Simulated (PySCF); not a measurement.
# $^{29}$Si chemical shifts

- σ from GIAO-PBE0/pcSseg-1
- GFN2-xTB structure
- run in PySCF 2.14
- a single conformation, rapidly exchanging positions averaged, in vacuum, no relativistic terms

Shieldings were converted by a linear fit to measured shifts: $^{29}$Si: δ = 279.94 − 0.822σ (rms 8.9 ppm, 72 shifts, 25.8 ppm with the 6 outliers that the fit left out vs TMS, solution or neat liquid). A few per cent of atoms miss by over 2 rms, more outside the fitted compound classes.

Q: Give the $^{29}$Si shifts of `CN(C)[SiH2]Cl`, `CS[Si@@H](C)[SiH2]O[SiH3]`, `C=C(C)[C@@]1([SiH3])C[C@H]1C(C)=O`, `[SiH3][SiH2][Si@H]([SiH3])C1CCC1`.

A: 
| compound | environment | δ (ppm) |
| --- | --- | --- |
| CN(C)[SiH2]Cl | silicon bonded to Cl, N, 2 H | -25.2 |
| [CH3:1][S:2][Si@@H:3]([CH3:4])[SiH2:5][O:6][SiH3:7] | Si3: silicon bonded to C, S, Si, H | -26.8 |
| [CH3:1][S:2][Si@@H:3]([CH3:4])[SiH2:5][O:6][SiH3:7] | Si5: silicon bonded to O, Si, 2 H | -31.2 |
| [CH3:1][S:2][Si@@H:3]([CH3:4])[SiH2:5][O:6][SiH3:7] | Si7: silicon bonded to O, 3 H | -41.6 |
| C=C(C)[C@@]1([SiH3])C[C@H]1C(C)=O | silicon bonded to C, 3 H | -50.0 |
| [SiH3:1][SiH2:2][Si@H:3]([SiH3:4])[CH:5]1[CH2:6][CH2:7][CH2:8]1 | Si3: silicon bonded to C, 2 Si, H | -62.6 |
| [SiH3:1][SiH2:2][Si@H:3]([SiH3:4])[CH:5]1[CH2:6][CH2:7][CH2:8]1 | Si1: silicon bonded to Si, 3 H | -98.0 |
| [SiH3:1][SiH2:2][Si@H:3]([SiH3:4])[CH:5]1[CH2:6][CH2:7][CH2:8]1 | Si4: silicon bonded to Si, 3 H | -102.8 |
| [SiH3:1][SiH2:2][Si@H:3]([SiH3:4])[CH:5]1[CH2:6][CH2:7][CH2:8]1 | Si2: silicon bonded to 2 Si, 2 H | -119.3 |

Q: Match the shifts -29.3, -39.4, -50.6 ppm to `O=C(CCF)O[SiH3]`, `C=CC[Si@H](/C=C/C)NC`, `CC#C[SiH2]OC/C=C/CC`.

A: -29.3: C=CC[Si@H](/C=C/C)NC (silicon bonded to 2 C, N, H); -39.4: O=C(CCF)O[SiH3] (silicon bonded to O, 3 H); -50.6: CC#C[SiH2]OC/C=C/CC (silicon bonded to C, O, 2 H).

Cost: 7 timed runs behind this (PBE0/pcSseg-1 NMR shielding; inputs of 13 to 24 atoms) needed 22 s to 3.2 min of wall time each (median 92 s), on one thread of various Arm Neoverse and Intel Xeon processors (where recorded). Some hosts were shared with other jobs.
